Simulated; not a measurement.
`C=N[SiH](O)Br` + H₂ → `C=N[SiH2]Br` + H₂O  (hydrogenolysis of the Si–O bond)

Gas-phase electronic energies from the program, PBE0-D4/def2-TZVP geometries. CCSD(T)/CBS is the MP2 limit (def2-TZVPP, def2-QZVPP) plus CCSD(T) − MP2 in def2-TZVPP, frozen cores. This one scheme is used for every species. Functionals use def2-TZVPP. B3LYP here is the variant with VWN-RPA as its local correlation; programs differ in this. For Br outer-core shells are correlated without core-valence functions, which leaves a few kJ/mol of doubt a bond. Scalar relativity is left out up to krypton. One conformer a species, not always the lowest.

```csv
level,ΔE (kJ/mol),difference from CCSD(T)/CBS
PBE-D4,89.3,-2.0
r2SCAN-D4,99.8,8.5
PBE0-D4,87.8,-3.5
B3LYP-D4,94.7,3.4
B2PLYP,92.7,1.4
PBE,85.2,-6.1
r2SCAN,98.7,7.4
B3LYP,88.2,-3.1
HF/def2-TZVPP,84.9,-6.4
MP2/def2-TZVPP,97.4,6.1
SCS-MP2/def2-TZVPP,93.8,2.5
CCSD/def2-TZVPP,88.7,-2.6
HF/def2-QZVPP,85.2,-6.1
MP2/def2-QZVPP,97.4,6.1
SCS-MP2/def2-QZVPP,93.8,2.5
CCSD/CBS(def2),88.6,-2.7
CCSD(T)/CBS,91.3,0
```

Largest T1 diagnostic among the species: 0.011.

In def2-TZVPP, CCSD(T) changes the Hartree–Fock value by +6.5 kJ/mol (the triples alone add +2.7 kJ/mol) and MP2 changes it by +12.5 kJ/mol. The D4 term adds +6.5 kJ/mol with B3LYP and +3.5 kJ/mol with PBE0; it sums over pairs of atoms, weighted by their polarisabilities, and B3LYP, whose exchange is more repulsive, gets the larger term.

CCSD(T)/CBS has its own doubt, a few kJ/mol and more with outer-core shells, so smaller differences from it don't rank the levels.

Wall times of runs on species here (2 to 9 atoms): CCSD(T)/def2-QZVPP single point (2 runs), 0.15 to 1.4 s each on 2 threads; PBE0-D4/def2-TZVPP single point (4 runs), 0.05 to 3.4 s each on 2 to 4 threads; r2SCAN-D4/def2-TZVPP single point (4 runs), 0.2 to 4.9 s each on 2 to 4 threads; CCSD(T)/def2-TZVPP single point (4 runs), 0.1 s to 3.3 min each on 2 to 4 threads. They ran on Arm Neoverse V1 or Arm Neoverse V2 (where recorded). Some hosts were shared, and the program was a development build.
